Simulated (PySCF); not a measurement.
All values below come from B3LYP-D3(BJ)/def2-TZVP // TPSS-D3(BJ)/def2-SVP in PySCF. Gas-phase values, no solvent. B3LYP has the VWN-RPA correlation part, as in Gaussian. 

Reference species: [Zr(CH3)4] (neutral, multiplicity 1).

| Quantity | Result |
|---|---|
| coordination number | 4 |
| HOMO–LUMO gap | 6.11 eV |
| mean distance from the central atom to its bonded neighbours | 2.233 Å |
| LUMO | -1.08 eV |

Changed species: [Nb(=O)(CH3)3] (M = Nb, oxo; the reference has M = Zr).

Problem. Give the shifts of the coordination number, HOMO–LUMO gap, mean distance from the central atom to its bonded neighbours and LUMO.

Solution. the coordination number hardly moves; the HOMO–LUMO gap decreases by 0.20 eV, to 5.91 eV; the mean distance from the central atom to its bonded neighbours falls by 0.179 Å, to 2.054 Å; the LUMO falls by 0.86 eV, to -1.94 eV.
